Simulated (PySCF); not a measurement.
WCp(SiH3)(CO)3, C8H8O3SiW (singlet state).
Geometry (PBE0-D3(BJ)/def2-SVP, Å), atoms numbered from 1 in this order:
```xyz
21
C8H8O3SiW angstrom
W     -0.4204    0.0026   -0.3359
C     -1.3566   -0.6657    1.6989
C     -1.2964    0.7651    1.6904
C      0.0741    1.1435    1.6711
C      0.8599   -0.0447    1.6689
C     -0.0246   -1.1603    1.6887
H     -2.2611   -1.2703    1.7401
H     -2.1465    1.4442    1.7257
H      0.4616    2.1613    1.6681
H      1.9483   -0.0922    1.6849
H      0.2721   -2.2081    1.6995
Si     1.9744   -0.0335   -1.3795
H      2.7181   -1.2598   -0.9365
H      2.7644    1.1451   -0.8881
H      2.0216   -0.0050   -2.8729
C     -0.1560    1.5801   -1.5123
O      0.0007    2.5358   -2.1375
C     -2.1639    0.0357   -1.3059
O     -3.1848    0.0597   -1.8336
C     -0.2016   -1.5808   -1.5167
O     -0.0701   -2.5370   -2.1468
```

Theory: PySCF, PBE0-D3(BJ)/def2-SVP geometry optimisation, gas phase, def2 core potentials past Kr.

Masses are those of the commonest isotopes; rigid-rotor values at the optimised geometry. The values belong to one conformer.

(1) Give the principal moments of inertia and the rotational constants in MHz.

(2) What kind of rotor is it?

(3) What does the inertial defect say?

(4) Give the other two planar moments, Paa and Pbb, and the rms extents of the mass along the axes.

(5) Where do the levels up to J = 4 lie, in cm⁻¹?

(6) Which types of transition are allowed, and where do some lines up to J = 5 fall?

Answers

(1) Ia = 730.73, Ib = 814.61, Ic = 892.78 u·Å²; 505379 MHz·u·Å²/I gives A = 691.6, B = 620.4, C = 566.1 MHz.

(2) An asymmetric top: κ = (2 × 620.4 − 691.6 − 566.1)/(691.6 − 566.1) = -0.13.

(3) Not planar: Δ = Ic − Ia − Ib = -652.56 u·Å². For a rigid frame Δ = −2 Σ m c², so Σ m c² = 326.28 u·Å² lies off the ab plane: 16.28 from hydrogen and 310.00 from heavier atoms. The atom farthest from that plane is 2.54 Å away.

(4) Paa = Σ m a² = (Ib + Ic − Ia)/2 = 488.33 and Pbb = Σ m b² = (Ia + Ic − Ib)/2 = 404.45 u·Å². With the mass M = 363.98 u, the rms extents √(P/M) along a, b and c are 1.16, 1.05, 0.95 Å.

(5) Above 0(0,0):
J = 1: 1(0,1) 0.0396, 1(1,1) 0.0420, 1(1,0) 0.0438
J = 2: 2(0,2) 0.1180, 2(1,2) 0.1193, 2(1,1) 0.1247, 2(2,1) 0.1319, 2(2,0) 0.1326
J = 3: 3(0,3) 0.2344, 3(1,3) 0.2349, 3(1,2) 0.2456, 3(2,2) 0.2506, 3(2,1) 0.2536, 3(3,1) 0.2674, 3(3,0) 0.2676
J = 4: 4(0,4) 0.3884, 4(1,4) 0.3886, 4(1,3) 0.4055, 4(2,3) 0.4083, 4(2,2) 0.4156, 4(3,2) 0.4267, 4(3,1) 0.4279, 4(4,1) 0.4488, 4(4,0) 0.4489
The levels of one J sum to (2J + 1)J(J + 1)(A + B + C)/3.

(6) The dipole components are |μa| = 4.61 D, |μb| = 0.26 D, |μc| = 0.02 D. The squared components, which scale the intensities, stand as 1.00 : 0.00 : 0.00 (a : b : c). Some lines, for components of 0.1 D or more:

```
type  branch         J(Ka,Kc)   MHz  lower level (cm⁻¹)
   b       Q  4(2,2) ← 4(1,3)   304               0.405
   b       Q  5(3,2) ← 5(2,3)   352               0.618
   b       Q  2(2,1) ← 2(1,2)   377               0.119
   b       Q  4(3,2) ← 4(2,3)   551               0.408
   b       Q  4(2,3) ← 4(1,4)   592               0.389
   b       Q  5(1,4) ← 5(0,5)   699               0.580
   b       Q  5(5,0) ← 5(4,1)   832               0.649
   b       R  2(0,2) ← 1(1,1)  2280               0.042
   b       R  2(1,2) ← 1(0,1)  2390               0.040
   b       R  3(1,2) ← 2(2,1)  3410               0.132
   a       R  3(2,2) ← 2(2,1)  3559               0.132
   b       R  3(2,2) ← 2(1,1)  3773               0.125
   a       R  4(1,4) ← 3(1,3)  4607               0.235
   a       R  4(0,4) ← 3(0,3)  4617               0.234
   b       R  4(4,1) ← 3(3,0)  5435               0.268
   b       R  5(2,3) ← 4(3,2)  5731               0.427
   b       R  5(0,5) ← 4(1,4)  5740               0.389
   b       R  5(1,5) ← 4(0,4)  5747               0.388
   b       R  5(1,4) ← 4(2,3)  5848               0.408
   a       R  5(2,4) ← 4(2,3)  5886               0.408
   a       R  5(3,3) ← 4(3,2)  5966               0.427
   b       R  5(4,2) ← 4(3,1)  6607               0.428
   b       R  5(2,3) ← 4(1,4)  6874               0.389
```

No frequency check. Constants of a rigid frame at the computed geometry: no zero-point averaging, no centrifugal distortion. A rigid rotor knows nothing of internal rotation, which can split or shift real lines.

Hardware: 2 threads of an AMD EPYC 9R45 (shared host). Cost: 3.4 min wall, 8.5 min CPU, 1.8 GiB resident at most. This is the geometry optimisation.
